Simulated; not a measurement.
A geometry optimisation was started from the structure below. H10Si5 (intended: SMILES [SiH3][SiH]1[SiH2][SiH2][SiH2]1), unrefined distance-geometry conformer 5.

```xyz
15

Si    -0.0637     2.3270    -0.8380
Si    -0.3536     0.1266    -1.0569
Si     1.4092    -1.0906    -0.4171
Si     0.4236    -1.3358     1.5812
Si    -1.5031    -0.7614     0.6293
H     -0.7751     2.8068     0.3687
H      1.3611     2.6290    -0.6855
H     -0.6310     2.9923    -2.0328
H     -0.8316    -0.2917    -2.3767
H      1.5316    -2.3453    -1.1791
H      2.6559    -0.3301    -0.3341
H      0.4529    -2.7058     2.0870
H      0.9092    -0.3431     2.5663
H     -2.2238     0.2150     1.4450
H     -2.3616    -1.8929     0.2425
```
Charge 0, spin multiplicity 1.

Question: Does this structure survive relaxation with PBE0/def2-TZVP, restricted as run, and what comes out?

Answer: After 21 energy evaluations the energy has fallen by 16.7 kcal/mol and the intended bonds are there. The end point (Cs): minimum.

Final geometry:
```xyz
15

Si     0.0405     2.3776    -0.7539
Si    -0.3125     0.1110    -1.2100
Si     1.4659    -1.1814    -0.3643
Si     0.3326    -1.1995     1.6981
Si    -1.6461    -0.8636     0.4692
H      0.4399     2.5370     0.6708
H      1.1230     2.9285    -1.6134
H     -1.2004     3.1646    -0.9884
H     -0.7132    -0.0766    -2.6338
H      1.4436    -2.5443    -0.9675
H      2.8516    -0.6432    -0.4378
H      0.4480    -2.3897     2.5834
H      0.6663     0.0246     2.4791
H     -2.7563    -0.0707     1.0642
H     -2.1828    -2.1741     0.0041
```

Bonds are judged by distance (1.2 times the sum of covalent radii, 1.32 for bridging hydrogen, 1.5 where pieces are held stiffly; atoms across a flat four-ring of two O, N, S or halogen bridges, and doubly bridged s-block atoms, are not joined).
